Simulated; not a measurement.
The numbers below are computed, except where a source is named.
These are the eigenvalues of the occupied orbitals of an atom or ion with whole-number occupations (eV). Code: a radial shooting solver on a logarithmic mesh with Libxc functionals. Model: Dirac Kohn-Sham, PBE, spin-unpolarised, spherical densities, finite nucleus; Fermi nuclear charge, rms radius of each element as measured or else 0.836 A^(1/3) + 0.57 fm.

| orbital | eigenvalue |
|---|---|
| 1s1/2 | -93043.49 |
| 2s1/2 | -16785.51 |
| 2p1/2 | -16143.41 |
| 2p3/2 | -13687.31 |
| 3s1/2 | -4079.749 |
| 3p1/2 | -3787.313 |
| 3p3/2 | -3235.509 |
| 3d3/2 | -2754.813 |
| 3d5/2 | -2638.274 |
| 4s1/2 | -955.1984 |
| 4p1/2 | -827.0791 |
| 4p3/2 | -690.1888 |
| 4d3/2 | -481.4139 |
| 4d5/2 | -455.8663 |
| 4f5/2 | -184.3697 |
| 5s1/2 | -179.6689 |
| 4f7/2 | -178.3920 |
| 5p1/2 | -134.5249 |
| 5p3/2 | -107.4034 |
| 5d3/2 | -43.6698 |
| 5d5/2 | -40.2208 |
| 6s1/2 | -24.8575 |
| 6p1/2 | -15.0245 |
| 6p3/2 | -12.2164 |

Which element is it, and in what charge state? The configuration may be excited. Open shells, if any, are shared by 2j + 1.

Answer. Z = 84, polonium, charge +1: Po+ in [Hg] 6p3. The list shows which subshells hold electrons but not how many an open one holds; the 1s level, -3419.3 hartree, gives Z - s = 82.7 by -(Z - s)^2/2, which with screening and relativity narrows Z to a few neighbours, and the depths of the outer levels then fix element, charge and occupations together.

The calculation behind this took 0.17 s on one thread (processor not recorded).
